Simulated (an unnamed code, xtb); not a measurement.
C9H6: which of two isomers lies lower

Structure X is `C#CC1C2=CC=CC=C21`, a singlet and structure Y is `C#CC1=C2CC2=CC=C1`, a singlet. Both are isolated molecules in the gas phase, relaxed with B3LYP-D3(BJ)/def2-SVP.

X (Å):

```yaml
atoms:
  - { symbol: C, position_ang: [-1.4001, 2.1579, 1.6160] }
  - { symbol: C, position_ang: [-0.7729, 1.2121, 1.1917] }
  - { symbol: C, position_ang: [-0.0233, 0.0750, 0.6935] }
  - { symbol: C, position_ang: [1.0744, 0.2338, -0.3355] }
  - { symbol: C, position_ang: [2.1603, 0.5186, -1.1440] }
  - { symbol: C, position_ang: [1.9687, 0.1200, -2.4845] }
  - { symbol: C, position_ang: [0.7724, -0.4724, -2.9310] }
  - { symbol: C, position_ang: [-0.3208, -0.7098, -2.0700] }
  - { symbol: C, position_ang: [-0.0702, -0.3329, -0.7627] }
  - { symbol: H, position_ang: [-1.9552, 2.9983, 1.9874] }
  - { symbol: H, position_ang: [0.0940, -0.7249, 1.4420] }
  - { symbol: H, position_ang: [3.0840, 1.0003, -0.8156] }
  - { symbol: H, position_ang: [2.7724, 0.2823, -3.2076] }
  - { symbol: H, position_ang: [0.6888, -0.7494, -3.9853] }
  - { symbol: H, position_ang: [-1.2531, -1.1469, -2.4343] }
```

Y (Å):

```
atom    x (Å)    y (Å)    z (Å)
   C  -0.7109   2.2474   1.7453
   C  -0.2198   1.5702   0.8658
   C   0.3611   0.7727  -0.1684
   C   1.7355   0.3930  -0.1497
   C   2.3115  -0.3882  -1.1593
   C   1.5734  -0.8581  -2.2715
   C   0.2481  -0.4680  -2.2504
   C  -0.3142   0.2846  -1.2809
   C  -1.2116  -0.1451  -2.4008
   H  -1.1471   2.8461   2.5222
   H   2.3542   0.7275   0.6855
   H   3.3720  -0.6409  -1.0784
   H   2.0410  -1.4666  -3.0491
   H  -1.9631  -0.9293  -2.2227
   H  -1.5305   0.5922  -3.1531
```

Energies in hartree; the thermal terms are from GFN2-xTB frequencies at re-optimised GFN2-xTB minima (ideal gas, soft modes damped towards free rotors, one conformer each, 298.15 K, 1 atm) and include the zero-point energy:

|  | X | Y |
| --- | --- | --- |
| E, CCSD(T)/def2-SVP | −345.134380 | −345.139676 |
| E, MP2/def2-SVP | −345.036166 | −345.041983 |
| E, MP2/def2-TZVPP | −345.647702 | −345.653282 |
| zero-point energy | 0.110571 | 0.110608 |
| H(298 K) − E | 0.119120 | 0.119190 |
| G(298 K) − E | 0.078498 | 0.078645 |

Q: Correct the CCSD(T) difference for the basis set by the MP2 change, then work out ΔE, ΔE₀, ΔH and ΔG for X → Y in kcal/mol (1 Eh = 627.51 kcal/mol) and the equilibrium ratio [Y]/[X].

A: 1. Differences Y − X: CCSD(T) −0.005296, MP2 in the small set −0.005817, MP2 in the large set −0.005580 Eh.
2. ΔE = −0.005296 + (−0.005580 − (−0.005817)) = −0.005059 Eh = −3.17 kcal/mol.
3. ΔE₀ = ΔE + ΔZPE = −0.005059 + (+0.000037) Eh = −3.15 kcal/mol.
4. ΔH = ΔE + (+0.000070) Eh = −3.13 kcal/mol.
5. ΔG = ΔE + (+0.000147) Eh = −3.08 kcal/mol, so ΔS = (ΔH − ΔG)/T = −0.7 J/(mol K).
6. kT = 0.9442 mEh, so K = [Y]/[X] = exp(−ΔG/kT) = exp(+5.20) ≈ 180.

Structure Y is favoured at this temperature. An error of 1 kcal/mol in ΔG would change K by a factor of 5.4. Mirror images and further conformers aren't counted.

As drawn, both hold the same kinds of bond in the same numbers.

Other levels gave ΔE = −2.6 (GFN2-xTB); −4.3 (HF/STO-3G, GFN2-xTB geometries); −4.7 (r2SCAN-D4/def2-SVP, GFN2-xTB geometries); −4.2 (B3LYP-D3(BJ)/def2-SVP); −3.3 (HF/def2-SVP); −3.6 (MP2/def2-SVP); −3.3 (CCSD(T)/def2-SVP) kcal/mol. The correlated steps freeze 9 core orbitals. Programs: unnamed code, xtb 6.7.1.

Wall time of the runs with 15 atoms in the input: unnamed code (10 runs), 0.24 to 54 s each. They ran on 4 threads of Arm Neoverse V1. The times give a sense of scale. The hosts were shared, so the times are rough. The unnamed code was a development build.
